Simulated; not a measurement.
System: HO$_{2}$, charge -1, singlet. HO2- (parent SMILES [O]O, singlet).
B3LYP-D3(BJ)/def2-TZVP minimum from the program:
```
O
H 1 0.9626
O 1 1.5224 2 98.36
```
Charge -1, spin multiplicity 1.

Total energies in aug-cc-pVTZ, 14 correlated electrons, 2 frozen orbitals. Radicals and triplets start from unrestricted determinants; spin-orbit coupling is neglected. Correlated methods leave the cores frozen. No relativity. The T1 diagnostic of HO2- (parent SMILES [O]O, singlet) is 0.023. The spin of HO2- (parent SMILES [O]O, singlet) was assumed, and the state is the lowest solution found for it.

```csv
method,program,energy (Eh),minus CCSDT(Q) (mEh)
HF,unnamed code,-150.21773,547.55
MP2,unnamed code,-150.73871,26.57
CCSD,unnamed code,-150.73960,25.68
CCSD(T),unnamed code,-150.76346,1.82
CCSDT(Q),unnamed code,-150.76528,0.00
```

Rough core times of the program's runs on a shared machine: CCSD(T) under 20 s, CCSDT(Q) 20 min.
